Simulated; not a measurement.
Consider the homolysis of the C–N bond: `[SiH3]N[CH2][GeH3]` → `[CH2][GeH3]`• + `[NH][SiH3]`•.

Calculated with an electronic-structure code (gas phase, PBE0-D4/def2-TZVP geometries, no zero-point term in ΔE). CCSD(T)/CBS adds triple-zeta CCSD(T) − MP2 to the extrapolated MP2 energy (def2 sets, frozen cores). DFT in def2-TZVPP. No spin–orbit coupling; open shells (•) take unrestricted orbitals. For Ge outer-core shells are correlated without core-valence functions, which leaves a few kJ/mol of doubt a bond. Scalar relativity is left out up to krypton. Each species was taken in one conformer, which may not be the lowest.

What is ΔE at CCSD(T)/CBS? (Best estimate.)

The calculation gave: +388.2 kJ/mol.

What do these levels give: LDA (SPW92), B97M-V, BHLYP-D4, revPBE, r2SCANh, CAM-B3LYP, RPA@PBE/def2-TZVPP, HF/def2-SVP, CCSD(T)/def2-SVP, SCS-MP2/def2-TZVPP, CCSD(T)/def2-TZVPP, MP2/CBS(def2)? (An estimate is asked.)

The program gave: LDA (SPW92) 462.4, B97M-V 360.9, BHLYP-D4 350.8, revPBE 341.1, r2SCANh 344.7, CAM-B3LYP 362.3, RPA@PBE/def2-TZVPP 363.3, HF/def2-SVP 246.9, CCSD(T)/def2-SVP 380.0, SCS-MP2/def2-TZVPP 394.4, CCSD(T)/def2-TZVPP 375.0, MP2/CBS(def2) 423.2 kJ/mol.

Largest T1 diagnostic among the species: 0.015.

In def2-TZVPP, CCSD(T) changes the Hartree–Fock value by +147.8 kJ/mol (the triples alone add +13.5 kJ/mol) and MP2 changes it by +182.9 kJ/mol; breaking electron pairs costs correlation energy, which Hartree–Fock lacks. Leaving LDA and LC-ωPBE aside and taking each functional with its dispersion term where it has one, the values, not all of them listed here, spread over 37.6 kJ/mol, from r2SCAN0-D4 to ωB97M-V. LDA lies +91.6 kJ/mol from PBE without D4, its usual overbinding.

Wall-clock times of runs on species here (6 to 13 atoms): PBE0-D4/def2-TZVPP single point (3 runs), 1.8 to 4.4 s each; r2SCAN0-D4/def2-TZVPP single point (3 runs), 3.4 to 6 s each; wB97M-V/def2-TZVPP single point (3 runs), 7.5 to 16 s each; CCSD(T)/def2-TZVPP single point (3 runs), 15 s to 5.3 min each. They ran on 2 to 4 threads of Arm Neoverse V1 (where recorded). Some hosts were shared, so the times are rough. The program was a development build.
